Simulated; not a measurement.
Species: CCl₂ (charge 0, singlet). SMILES: [C](Cl)Cl

Atoms: Cl1, C2, Cl3. Bonds: Cl1-C2, C2-Cl3.

Optimised bond lengths (Å) and angles (degrees) at several levels: HF/def2-TZVP with the program; SVWN5/def2-TZVP with the program; PBE/def2-TZVP with the program; B3LYP-D3(BJ)/def2-TZVP with the program; MP2/def2-TZVP with the program.

```tsv
coordinate	HF/def2-TZVP	SVWN5/def2-TZVP	PBE/def2-TZVP	B3LYP-D3(BJ)/def2-TZVP	MP2/def2-TZVP
Cl1-C2	1.700	1.705	1.734	1.724	1.704
C2-Cl3	1.700	1.705	1.734	1.724	1.704
Cl1-C2-Cl3	110.3	109.3	109.2	109.6	109.5
```
